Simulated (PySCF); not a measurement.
silene (CH4Si), SMILES C=[SiH2]. Atoms are numbered in the order given.

```xyz
6

C      0.0000     0.0000    -1.1520
Si     0.0000     0.0000     0.5489
H      0.0000    -0.9153    -1.7295
H      0.0000     0.9153    -1.7295
H      0.0000     1.2405     1.3431
H      0.0000    -1.2405     1.3431
```
Charge 0, spin multiplicity 1.

Geometry optimised at B3LYP-D3(BJ)/def2-TZVP.

Calculation: PBE/def2-TZVPD (PySCF).

Mulliken values depend strongly on the basis, most of all with diffuse functions as here. ESP charges are fitted to the potential on shells at 1.4 to 2.0 van der Waals radii. Atomic charges (e):

```tsv
atom	IAO	ESP fit	meta-Löwdin	Mulliken
C1	-0.72	-0.81	-0.58	-0.49
Si2	0.54	0.29	0.41	0.07
H3	0.18	0.27	0.15	0.21
H4	0.18	0.27	0.15	0.21
H5	-0.09	-0.01	-0.06	0.00
H6	-0.09	-0.01	-0.06	0.00
```
